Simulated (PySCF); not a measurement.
Isomers of C6H12O, from PySCF 2.14.0, PBE0-D3(BJ)/def2-SVP geometry optimisation, gas phase. One conformer each, no zero-point energy, no frequencies.

**Question.** Which is lowest in electronic energy at this level?
A. `[CH3:1][CH2:2][CH2:3][CH2:4][CH2:5][CH:6]=[O:7]` with C1–C2–C3–C4 179°, C2–C3–C4–C5 180°, C3–C4–C5–C6 179°, C4–C5–C6–O7 -1°: A = 9836, B = 870.0, C = 819.6 MHz, dipole 2.50 D
B. `[OH:1][CH:2]1[CH2:3][CH2:4][CH2:5][CH2:6][CH2:7]1` with H–O1–C2–C3 -63°, O1–C2–C3–C4 -179°, C2–C3–C4–C5 -55°, C3–C4–C5–C6 55°, C4–C5–C6–C7 -55° (cyclohexanol): A = 4310, B = 2232, C = 1619 MHz, dipole 1.64 D
C. `[CH3:1]/[CH:2]=[C:3](/[CH3:4])[CH2:5][O:6][CH3:7]` with C2–C3–C5–O6 -125°, C3–C5–O6–C7 69°: A = 3321, B = 1900, C = 1457 MHz, dipole 1.32 D
D. `[CH2:1]=[CH:2][O:3][CH2:4][CH2:5][CH2:6][CH3:7]` with C1–C2–O3–C4 0°, C2–O3–C4–C5 -179°, O3–C4–C5–C6 180°, C4–C5–C6–C7 180° (butyl vinyl ether): A = 10615, B = 929.7, C = 873.5 MHz, dipole 1.04 D

**Answer.** B. That is cyclohexanol, `OC1CCCCC1`, 13.1 kcal/mol below the next.

| SMILES | mapped SMILES | E (Eh) | relative (kcal/mol) | relative (kJ/mol) | dipole (D) |
| --- | --- | --- | --- | --- | --- |
| OC1CCCCC1 | [OH:1][CH:2]1[CH2:3][CH2:4][CH2:5][CH2:6][CH2:7]1 | -310.52243 | 0.0 | 0.0 | 1.64 |
| CCCCCC=O | [CH3:1][CH2:2][CH2:3][CH2:4][CH2:5][CH:6]=[O:7] | -310.50150 | 13.1 | 55.0 | 2.50 |
| C=COCCCC | [CH2:1]=[CH:2][O:3][CH2:4][CH2:5][CH2:6][CH3:7] | -310.47387 | 30.5 | 127.5 | 1.04 |
| C/C=C(/C)COC | [CH3:1]/[CH:2]=[C:3](/[CH3:4])[CH2:5][O:6][CH3:7] | -310.46815 | 34.1 | 142.5 | 1.32 |

As drawn, the lowest has an O–H bond, which the highest lacks; the highest has a C=C bond outside aromatic rings, which the lowest lacks.

Cost: 4 timed runs behind this (PBE0-D3(BJ)/def2-SVP geometry optimisation; inputs of 19 atoms) took 41 to 80 s of wall time each, on one thread of Arm Neoverse V2 (where recorded). Some hosts were shared with other jobs.
